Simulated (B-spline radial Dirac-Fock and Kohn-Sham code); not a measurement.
## Scattering functions of Po²⁸⁺

System: the Po²⁸⁺ ion, configuration [Kr] 4d10 4f10.

Input of the calculation (task.json; shells as n, l, electrons):

```json
{"items": [{
  "Z": 84,
  "q": 28,
  "cfg": [[1, 0, 2], [2, 0, 2], [2, 1, 6], [3, 0, 2], [3, 1, 6], [3, 2, 10], [4, 0, 2], [4, 1, 6], [4, 2, 10], [4, 3, 10]],
  "A": 209,
  "rrms": 5.5628,
  "do": ["scatter"],
  "s": [0.0, 0.06, 0.07, 0.09, 0.11, 0.14, 0.18, 0.22, 0.28, 0.35, 0.44, 0.55, 0.69, 0.87, 1.09, 1.37, 1.72, 2.16, 2.71, 3.41, 4.28, 5.37, 6.75],
  "pz": [0, 0.1, 0.15, 0.21, 0.31, 0.45, 0.66, 0.96, 1.4, 2.0, 3.0, 4.4, 6.3, 9.3, 13.0, 20.0, 29.0, 42.0, 61.0, 89.0, 130.0],
  "hv_scatter": [1000, 2000, 8047.8, 10000, 30000, 50000, 200000, 1000000]
}]}
```

Command: `python xray_run.py task.json out`

The computed values come from a radial B-spline solver: Dirac-Fock orbitals of the configuration average with a finite nucleus. f₀ is the Fourier transform of the spherical electron density, S the Waller-Hartree incoherent function, and s = sin θ/λ.

```
s (Å⁻¹)      f₀       S
      0  56.000   0.000
   0.06  55.858   0.103
   0.07  55.807   0.141
   0.09  55.681   0.232
   0.11  55.525   0.345
   0.14  55.233   0.556
   0.18  54.741   0.910
   0.22  54.136   1.343
   0.28  53.027   2.128
   0.35  51.460   3.219
   0.44  49.083   4.840
   0.55  45.767   7.036
   0.69  41.194   9.966
   0.87  35.303  13.655
   1.09  28.893  17.770
   1.37  22.740  22.336
   1.72  18.025  27.233
   2.16  14.836  32.347
   2.71  12.165  37.168
   3.41   9.201  41.354
   4.28   6.610  44.842
   5.37   5.058  47.813
   6.75   4.095  50.296
```

f₀ starts at the number of electrons, 56, and has fallen to half at s ≈ 1.13 Å⁻¹. The sum of ⟨r²⟩ over the electrons is 5.363 bohr².
